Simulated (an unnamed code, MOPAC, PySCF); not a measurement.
Breaking a bond: OH (cation, charge +1), singlet (an excited spin state: the ground state is a triplet).

FCI = full CI/cc-pVTZ, frozen core run with the unnamed code; RHF/cc-pVTZ (unnamed code); RMP2 = MP2 on RHF/cc-pVTZ, frozen core in the unnamed code; RCCSD = CCSD on RHF/cc-pVTZ, frozen core in the unnamed code; RCCSD(T) = unnamed code with CCSD(T) on RHF/cc-pVTZ, frozen core; RKS-CAM-B3LYP = restricted CAM-B3LYP/cc-pVTZ run with the unnamed code; RKS-PBE = restricted PBE/cc-pVTZ (unnamed code); PM6, restricted, heats of formation (MOPAC); PM7, restricted, heats of formation (MOPAC); RKS-B3LYP/6-31G* = restricted B3LYP/6-31G*, spherical d (PySCF); RKS-BP86/6-31G* = PySCF 2.14.0 with restricted BP86/6-31G*, spherical d; RKS-B3LYP/LANL2DZ = PySCF with restricted B3LYP/LANL2DZ; RKS-B3LYP/6-311+G** = PySCF with restricted B3LYP/6-311+G**, spherical d.

Minimum and curvature come from a quartic fit to the scan points round the minimum, the wavenumber from the most abundant isotopes. The energy at the longest distance is given only for FCI, PM6 and PM7.

| method | R at the minimum / Å | force constant / mdyn Å⁻¹ | E(3.32 Å) − E(min) / kJ/mol | harmonic wavenumber / cm⁻¹ |
|---|---|---|---|---|
| FCI | 1.028 | 5.61 | 474.9 | 3170 |
| RHF | 1.007 | 6.42 | — | 3390 |
| RMP2 | 1.026 | 5.74 | — | 3210 |
| RCCSD | 1.026 | 5.70 | — | 3200 |
| RCCSD(T) | 1.028 | 5.63 | — | 3180 |
| RKS-CAM-B3LYP | 1.039 | 5.27 | — | 3070 |
| RKS-PBE | 1.050 | 4.89 | — | 2960 |
| PM6 | 1.055 | 3.72 | 475.4 | 2580 |
| PM7 | 1.035 | 4.10 | 423.1 | 2710 |
| RKS-B3LYP/6-31G* | 1.046 | 5.16 | — | 3040 |
| RKS-BP86/6-31G* | 1.057 | 4.83 | — | 2940 |
| RKS-B3LYP/LANL2DZ | 1.063 | 4.77 | — | 2920 |
| RKS-B3LYP/6-311+G** | 1.039 | 5.28 | — | 3080 |

Dashes: value not given.

Also computed but left out beside FCI, since their determinant holds another spin at the minimum (<S²> over 0.7 above the pure value): UHF, UMP2, UCCSD, UCCSD(T), UKS-CAM-B3LYP, UKS-PBE, UKS-B3LYP/6-31G*, UKS-BP86/6-31G*, UKS-B3LYP/LANL2DZ, UKS-B3LYP/6-311+G**. The FCI state is ¹Δ, with about one electron in each of the two π orbitals. The restricted levels start from one closed-shell determinant with both electrons in the same π orbital, a mixture of ¹Δ and ¹Σ⁺. RCCSD's total energy lies well above FCI's, though its bond length and force constant are close.
